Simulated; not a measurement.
Values are calculated unless marked as measured or tabulated.
Cd I, 48 electrons, occupied as [Kr] 4d10 5s2. Level of theory: scalar-relativistic Kohn-Sham, PBEsol, spin-unpolarised, spherical densities, point nucleus (a radial shooting solver on a logarithmic mesh with Libxc functionals).

Normalised radial functions P(r) = r R(r), r in bohr:

r	3s	3p	5s
0.002171	0.2183	0.0079	0.0263
0.003345	0.3078	0.0169	0.0371
0.005152	0.4188	0.0363	0.0504
0.007999	0.5400	0.0778	0.0650
0.01232	0.6256	0.1598	0.0752
0.01898	0.5947	0.3119	0.0712
0.02947	0.3208	0.5638	0.0376
0.04539	-0.2508	0.8706	-0.0319
0.06992	-0.9029	1.0354	-0.1091
0.1086	-0.9541	0.6446	-0.1063
0.1672	0.1748	-0.4974	0.0433
0.2576	1.6329	-1.6628	0.1868
0.4	1.6932	-1.6351	0.0244
0.6161	0.6587	-0.6885	-0.2732
0.949	0.0843	-0.1062	-0.1269
1.473	0.0022	-0.0039	0.3927
2.27	0.0000	0.0000	0.6516
3.496	0.0000	0.0000	0.4907
5.428	0.0000	0.0000	0.1879
8.361	0.0000	0.0000	0.0330

3s: eigenvalue -733.37 eV, 2 radial nodes at r = 0.0384, 0.159 bohr, <r> = 0.359 bohr, 90 % of the charge inside 0.528 bohr. 3p: eigenvalue -600.98 eV, 1 radial node at r = 0.142 bohr, <r> = 0.357 bohr, 90 % of the charge inside 0.537 bohr. 5s: eigenvalue -5.700 eV, 4 radial nodes at r = 0.0381, 0.152, 0.413, 1.07 bohr, <r> = 2.88 bohr, 90 % of the charge inside 4.37 bohr.

Cost: the run behind this took 0.15 s on one thread (processor not recorded).
